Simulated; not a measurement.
Reactions of C₂H₇ClOSi (`[SiH3]OCCCl`).

Program: an electronic-structure code. Geometries: PBE0-D4/def2-TZVP. ΔE: electronic, gas phase. CBS: MP2 limit from def2 TZ/QZ plus the TZ coupled-cluster correction, frozen cores. This one scheme is used for every species. Double bonds are as drawn, so ΔE can hold a change between cis and trans. Functionals use def2-TZVPP. Elements past krypton have def2 core potentials. For Ge, I outer-core shells are correlated without core-valence functions, which leaves a few kJ/mol of doubt a bond. Scalar relativity is left out up to krypton. One conformer a species, not always the lowest.

```json
{"reaction": "`[SiH3]OCCCl` + `C/C(F)=C(/C)Cl` → `C/C(Cl)=C(\\F)[SiH3]` + `COCCCl`", "PBE0-D4 (kJ/mol)": "152", "B2PLYP (kJ/mol)": "160", "PBE-D4 (kJ/mol)": "143", "ωB97X-V (kJ/mol)": "155", "CCSD(T)/CBS(def2) (kJ/mol)": "159"}
{"reaction": "`[SiH3]OCCCl` + `C=[CH][AlH2]` → `[AlH2][SiH3]` + `C=COCCCl`", "PBE0-D4 (kJ/mol)": "110", "B2PLYP (kJ/mol)": "136", "PBE-D4 (kJ/mol)": "101", "ωB97X-V (kJ/mol)": "125", "CCSD(T)/CBS(def2) (kJ/mol)": "136"}
{"reaction": "`[SiH3]OCCCl` + `Cl[SiH2]I` → `ClC[SiH](Cl)I` + `CO[SiH3]`", "PBE0-D4 (kJ/mol)": "-24", "B2PLYP (kJ/mol)": "-20", "PBE-D4 (kJ/mol)": "-26", "ωB97X-V (kJ/mol)": "-20", "CCSD(T)/CBS(def2) (kJ/mol)": "-23"}
{"reaction": "`[SiH3]OCCCl` + `C[SiH3]` → `C[SiH2]CCCl` + `O[SiH3]`", "PBE0-D4 (kJ/mol)": "-78", "B2PLYP (kJ/mol)": "-73", "PBE-D4 (kJ/mol)": "-78", "ωB97X-V (kJ/mol)": "-71", "CCSD(T)/CBS(def2) (kJ/mol)": "-79"}
{"reaction": "`[SiH3]OCCCl` + `OCF` → `FCOCCCl` + `O[SiH3]`", "PBE0-D4 (kJ/mol)": "-8", "B2PLYP (kJ/mol)": "-9", "PBE-D4 (kJ/mol)": "-9", "ωB97X-V (kJ/mol)": "-9", "CCSD(T)/CBS(def2) (kJ/mol)": "-9"}
{"reaction": "`[SiH3]OCCCl` + `[SiH3]S` → `[SiH3]OCS[SiH3]` + `CCl`", "PBE0-D4 (kJ/mol)": "18", "B2PLYP (kJ/mol)": "23", "PBE-D4 (kJ/mol)": "14", "ωB97X-V (kJ/mol)": "22", "CCSD(T)/CBS(def2) (kJ/mol)": "22"}
{"reaction": "`[SiH3]OCCCl` + `[OH][GeH2][F]` → `[OH][GeH]([F])[CH2]Cl` + `CO[SiH3]`", "PBE0-D4 (kJ/mol)": "-9", "B2PLYP (kJ/mol)": "-9", "PBE-D4 (kJ/mol)": "-11", "ωB97X-V (kJ/mol)": "-7", "CCSD(T)/CBS(def2) (kJ/mol)": "-10"}
```

Largest T1 diagnostic: 0.012, for `[AlH2][SiH3]`.

Wall times of runs on species here (5 to 14 atoms): PBE-D4/def2-TZVPP single point (20 runs), 0.75 to 7.5 s each on 2 to 4 threads, plus one NVIDIA H100 GPU for 2 of the runs; wB97X-V/def2-TZVPP single point (20 runs), 2.1 to 19 s each on 2 to 4 threads, plus one NVIDIA H100 GPU for 2 of the runs; PBE0-D4/def2-TZVP relaxation (20 runs), 2.9 to 80 s each on 2 to 4 threads, plus one NVIDIA H100 GPU for 2 of the runs; PBE0-D4/def2-TZVP vibrational analysis (13 runs), 16 s to 2.9 min each on 2 to 4 threads. They ran on various AMD EPYC and Arm Neoverse processors (where recorded). Some hosts and some GPUs were shared with other jobs. The program was a development build.
